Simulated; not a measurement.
Steps of a relaxation of CH6AlNSi, SMILES `C=[N][AlH][SiH3]` with RKS PBE-D4/def2-SVP.

```sh
$ dft run in.yaml --threads 2 --pin off --events-out ev --progress --plain --max-ram 4352MiB
```

```yaml
crystal:
  periodic: [false, false, false]
  atoms:
    - {symbol: C, position_ang: [-1.564900, 1.376300, -0.451700]}
    - {symbol: N, position_ang: [-0.435700, 1.650600, -0.908800]}
    - {symbol: Al, position_ang: [1.002200, 0.488300, -0.585300]}
    - {symbol: Si, position_ang: [0.798600, -1.464200, 0.702000]}
    - {symbol: H, position_ang: [-2.413200, 2.110100, -0.700600]}
    - {symbol: H, position_ang: [-1.829900, 0.554000, 0.129700]}
    - {symbol: H, position_ang: [2.506900, 0.837400, -1.150600]}
    - {symbol: H, position_ang: [2.039900, -2.178300, 0.811700]}
    - {symbol: H, position_ang: [0.246900, -1.093700, 2.088500]}
    - {symbol: H, position_ang: [-0.267700, -2.331500, 0.068000]}
basis:
  gaussian: {orbitals: def2-SVP}
hamiltonian: {xc: pbe, dispersion: d4}
relax: {f_tol: 0.03, max_steps: 200}
```

Positions (Å) and forces (eV/Å) along the path, 6 of 6 steps:

```xyz
10
step=1 energy=-17080.4044 eV
C    -1.565    1.376   -0.452   -1.687    2.925   -1.419
N    -0.436    1.651   -0.909    2.586   -0.201   -0.609
Al    1.002    0.488   -0.585    0.614    1.227   -0.746
Si    0.799   -1.464    0.702   -1.716    0.097    0.673
H    -2.413    2.110   -0.701    0.179   -0.615    0.372
H    -1.830    0.554    0.130   -0.850   -2.408    1.715
H     2.507    0.837   -1.151   -0.544    0.081    0.033
H     2.040   -2.178    0.812    1.099   -0.756    0.188
H     0.247   -1.094    2.088    0.230   -0.205   -0.283
H    -0.268   -2.332    0.068    0.088   -0.146    0.074
10
step=2 energy=-17080.7411 eV
C    -1.548    1.398   -0.481   -0.203    1.242   -0.600
N    -0.391    1.663   -0.943    0.445   -0.360    0.121
Al    1.070    0.552   -0.603   -0.071    0.368   -0.321
Si    0.743   -1.482    0.721   -0.468    0.031    0.200
H    -2.402    2.113   -0.692    0.132   -0.316    0.100
H    -1.829    0.537    0.140   -0.188   -0.730    0.477
H     2.474    1.001   -1.251   -0.143   -0.039    0.092
H     2.007   -2.242    0.866    0.388   -0.263    0.062
H     0.243   -1.168    2.121    0.056    0.000   -0.108
H    -0.285   -2.422    0.124    0.051    0.066   -0.022
10
step=3 energy=-17080.7476 eV
C    -1.550    1.461   -0.450   -0.083   -0.216   -0.886
N    -0.387    1.679   -0.937   -0.083   -0.164    0.417
Al    1.053    0.548   -0.627   -0.041    0.103    0.053
Si    0.761   -1.505    0.738    0.003    0.013   -0.047
H    -2.416    2.121   -0.734    0.118    0.080    0.281
H    -1.866    0.542    0.123    0.103    0.154    0.225
H     2.446    1.007   -1.253    0.018    0.000   -0.034
H     2.035   -2.298    0.900   -0.010    0.027   -0.028
H     0.269   -1.179    2.129   -0.024    0.007   -0.007
H    -0.263   -2.426    0.114   -0.001   -0.002    0.026
10
step=4 energy=-17080.7753 eV
C    -1.575    1.446   -0.474   -0.107   -0.256   -0.176
N    -0.393    1.617   -0.909    0.182    0.118   -0.011
Al    1.074    0.547   -0.620   -0.069   -0.074    0.091
Si    0.766   -1.501    0.734    0.086   -0.011   -0.031
H    -2.393    2.159   -0.744   -0.080    0.088    0.083
H    -1.926    0.566    0.145    0.044    0.118    0.045
H     2.465    1.007   -1.253   -0.022    0.033   -0.022
H     2.046   -2.284    0.885   -0.003   -0.025    0.016
H     0.272   -1.182    2.126   -0.014    0.011    0.006
H    -0.254   -2.426    0.113   -0.016   -0.002    0.000
10
step=5 energy=-17080.7819 eV
C    -1.583    1.452   -0.500    0.022   -0.058    0.077
N    -0.393    1.635   -0.914   -0.022   -0.011   -0.013
Al    1.057    0.542   -0.612    0.014   -0.053    0.055
Si    0.782   -1.516    0.741    0.052    0.002   -0.030
H    -2.396    2.184   -0.739   -0.033    0.008   -0.008
H    -1.932    0.580    0.130    0.017    0.072   -0.068
H     2.441    1.011   -1.250    0.009    0.019   -0.022
H     2.059   -2.309    0.898   -0.026    0.028   -0.013
H     0.288   -1.192    2.130   -0.019    0.000    0.012
H    -0.241   -2.438    0.119   -0.014   -0.007    0.010
10
step=6 energy=-17080.7825 eV
C    -1.582    1.451   -0.498   -0.012    0.010    0.013
N    -0.392    1.631   -0.915    0.021   -0.007   -0.004
Al    1.059    0.541   -0.608    0.007   -0.011    0.003
Si    0.782   -1.516    0.740    0.003    0.000   -0.001
H    -2.396    2.183   -0.740   -0.010   -0.007    0.000
H    -1.931    0.583    0.131   -0.004    0.009   -0.010
H     2.441    1.013   -1.252   -0.004    0.007   -0.004
H     2.059   -2.304    0.894    0.004    0.000   -0.001
H     0.284   -1.194    2.129   -0.003   -0.001    0.002
H    -0.242   -2.439    0.122   -0.003    0.000    0.001
```

Run time 7.5 s (2 threads of an Intel Xeon 6975P-C on a shared host); peak host memory 0.17 GiB.
